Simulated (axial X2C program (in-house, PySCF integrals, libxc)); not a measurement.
## Spin–orbit effects down a group: molecules with At, PBE0

Computed with an axial X2C code built on PySCF integrals, spin-free (one-electron X2C) or two-component (2c: spin–orbit coupling with atomic mean-field Coulomb and Gaunt terms, which also bring small scalar terms), in Dyall basis sets with cores contracted in-house; open shells are unrestricted.

Basis sets: Al dyall-v3z, At dyall-cv3z, B dyall-v3z, Ga dyall-cv3z.

```csv
molecule,spin-free state,Re (Å),ωe (cm⁻¹),De (eV),2c state,Re 2c (Å),ωe 2c (cm⁻¹),De 2c (eV)
BAt,"M_S = 0, Λ = 0",2.227,541.5,3.43,Ω = 0,2.251,516.0,2.72
AlAt,"M_S = 0, Λ = 0",2.645,287.5,3.62,Ω = 0,2.668,275.7,2.89
GaAt,"M_S = 0, Λ = 0",2.672,191.3,3.52,Ω = 0,2.694,184.0,n/a
```

Task: Work out the shifts from the spin-free to the two-component result.

Result: 

| molecule | 2c state | ΔRe (Å) | Δωe (cm⁻¹) | ΔDe (eV) |
| --- | --- | --- | --- | --- |
| BAt | Ω = 0 | 0.024 | -25.5 | -0.71 |
| AlAt | Ω = 0 | 0.023 | -11.8 | -0.73 |
| GaAt | Ω = 0 | 0.022 | -7.3 | n/a |

Shifts of one unit in the last digit are rounding.

Each entry is the lowest single determinant of a limited PBE0 search at one distance. De goes to single-determinant-based atoms at the same level (for ions the charge split of lowest energy) and is withheld (n/a) where an atom does not fit its ground term or J level. Main or longest-lived isotopes. Some light 2c atoms are not at their ground J level, so De misses part of their lowering (0.04 eV or less). The functionals have no current term, which raises determinants with orbital currents.

Timing: 6 timed runs behind this (inputs of 2 atoms) took 3.1 to 9.1 s of wall time each (median 5 s), on one thread of AMD EPYC 7B13 (Zen 3) or Arm Neoverse V2. The hosts were shared with other jobs, which can slow a run.
